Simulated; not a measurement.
The numbers below are computed, except where a source is named.
Mo3+, configuration [Kr] 4d3.

Code: a radial shooting solver on a logarithmic mesh with Libxc functionals. Model: non-relativistic Kohn-Sham, LB94 model potential, spin-polarised, spherical densities, point nucleus; open shells are filled with parallel spins first (spin-orbit coupling, left out, can overturn this in heavy ions); relativity is left out, which matters for an element this heavy.

Energy parts (eV):
part                   energy
kinetic            108493.527
electron-nucleus  -256784.843
Hartree             43402.007
(The LB94 potential has no energy functional, so no total or exchange-correlation energy is given.)

Orbitals (lengths in bohr, moments of r in powers of bohr; r(90%) holds 90 % of the orbital's charge):
orbital  occ.  eigenvalue (eV)  r(90%)
1s down     1        -19471.70  0.0645
1s up       1        -19471.68  0.0645
2s up       1        -2750.434   0.244
2s down     1        -2750.371   0.244
2p up       3        -2540.732   0.220
2p down     3        -2540.719   0.220
3s up       1        -503.9244   0.649
3s down     1        -503.7777   0.650
3p up       3        -422.6021   0.656
3p down     3        -422.4373   0.656
3d up       5        -273.3240   0.657
3d down     5        -273.1123   0.658
4s up       1        -100.2899    1.63
4s down     1        -100.1334    1.63
4p up       3         -76.9390    1.81
4p down     3         -76.6804    1.80
4d up       3         -41.1980    2.44
4d down     0         -40.8315    2.45
5s down     0         -33.4496    3.76
5s up       0         -33.4432    3.73
5p down     0         -27.3717    4.24
5p up       0         -27.2535    4.21

The highest occupied level is 4d up at -41.198 eV. For comparison, the ionisation energy in NIST's Atomic Spectra Database is 40.3 eV (semi-empirical). In exact Kohn-Sham theory the highest level is minus the ionisation energy, but local and semilocal functionals leave it too shallow, through self-interaction and a potential that decays too fast; potentials with the right tail come closer. The electron density at the nucleus is 5.17e+04 e/bohr^3.

The run behind this needed 0.18 s (wall time) on one thread (processor not recorded).
